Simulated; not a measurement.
Reaction (substitution at a C–C bond): `S=CCB1C[SiH2]1` + `O=CO` → `O=COC=S` + `CB1C[SiH2]1`

Isolated molecules relaxed with PBE0-D4/def2-TZVP; ΔE leaves out vibrations. CCSD(T)/CBS is the MP2 limit (def2-TZVPP, def2-QZVPP) plus CCSD(T) − MP2 in def2-TZVPP, frozen cores. This one scheme is used for every species. Functionals use def2-TZVPP. One conformer a species, not always the lowest.

`S=CCB1C[SiH2]1`:

Z-matrix (Å, degrees):
```
C
C 1 1.482
B 1 1.561 2 112.5
H 1 1.105 2 108.4 3 112.9
H 1 1.092 2 111.6 3 -128.1
S 2 1.610 1 126.0 3 117.3
H 2 1.093 1 114.3 3 -60.6
C 3 1.507 1 135.1 2 -173.0
Si 3 1.929 1 143.1 2 69.0
H 8 1.088 3 124.3 1 -13.4
H 8 1.094 3 118.6 1 136.6
H 9 1.486 3 121.8 1 30.6
H 9 1.479 3 126.2 1 -144.8
```

`O=CO`:

Cartesian coordinates in Å:
```
O 0.095 1.006 -0.874
C -0.249 -0.003 -0.335
O 0.250 -0.471 0.811
H -1.024 -0.687 -0.709
H 0.927 0.155 1.108
```

`O=COC=S`:

Cartesian coordinates in Å:
```
O 0.521 -1.266 -1.113
C -0.161 -0.297 -1.172
O -0.427 0.560 -0.138
C 0.130 0.297 1.072
S -0.119 1.235 2.341
H -0.689 0.071 -2.060
H 0.746 -0.600 1.069
```

`CB1C[SiH2]1`:

Cartesian coordinates in Å:
```
C -0.059 -1.629 -0.792
B 0.265 -0.305 -0.057
C 0.394 1.150 -0.419
Si -0.299 0.822 1.407
H -1.008 -2.061 -0.461
H -0.058 -1.542 -1.882
H 0.705 -2.366 -0.514
H 0.019 1.574 -1.349
H 1.209 1.753 -0.011
H 0.564 1.623 2.305
H -1.732 0.980 1.774
```

**Question.** Is it downhill or uphill in electronic energy at CCSD(T)/CBS, and by how much? (Estimate.)

**Answer.** The calculation gave: Uphill: ΔE = +32.6 kJ/mol.

**Question.** What do these levels give: B2PLYP, PBE, r2SCAN, HF/def2-TZVPP, SCS-MP2/def2-TZVPP, HF/def2-QZVPP? (Estimate.)

**Answer.** Computed: B2PLYP 24.4, PBE 21.0, r2SCAN 21.3, HF/def2-TZVPP 30.4, SCS-MP2/def2-TZVPP 30.1, HF/def2-QZVPP 30.6 kJ/mol.

Largest T1 diagnostic among the species: 0.018.

The D4 term adds +3.8 kJ/mol with B3LYP and +2.3 kJ/mol with PBE0; it sums over pairs of atoms, weighted by their polarisabilities, and B3LYP, whose exchange is more repulsive, gets the larger term. From PBE to PBE0 (25 % exact exchange), in def2-TZVPP and without D4, ΔE moves by +5.5 kJ/mol.

B3LYP here is the variant with VWN-RPA as its local correlation; programs differ in this.

Wall-clock times of runs on species here (5 to 13 atoms): PBE0-D4/def2-TZVPP single point (4 runs), 1.6 to 3.7 s each on 2 to 4 threads; MP2/def2-QZVPP single point (3 runs), 16 to 37 s each on 2 to 4 threads; PBE0-D4/def2-TZVP relaxation (4 runs), 11 to 58 s each on 2 to 4 threads; PBE0-D4/def2-TZVP vibrational analysis (3 runs), 51 s to 2.9 min each on 2 threads; CCSD(T)/def2-TZVPP single point (4 runs), 11 s to 7.7 min each on 2 to 4 threads; CCSD(T)/def2-QZVPP single point, 8 min on 2 threads. They ran on various AMD EPYC, Arm Neoverse and Intel Xeon processors. The hosts were shared, so the times are rough. The program was a development build.
